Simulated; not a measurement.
Harmonic frequencies (cm⁻¹) at PBE0-D4/def2-TZVP from the program: 34, 91, 143, 335, 343, 400, 415, 452, 529, 565, 678, 859, 933, 939, 1084, 1909, 2191, 2200, 2208, 2407, 2421.

Each molecule was computed in one conformer, which needn't be the lowest.

**Question.** Which molecule is it?
A. `CN=C=CCl`
B. `[SiH3][AlH][PH2]`
C. `NBCF`
D. `BC(=O)CCl`

**Answer.** B.

Wall times of runs on species here: PBE0-D4/def2-TZVP vibrational analysis (4 runs), 1.7 to 2.5 min each. They ran on 2 threads of Arm Neoverse V1 or Arm Neoverse V2. Shared hosts; development build.
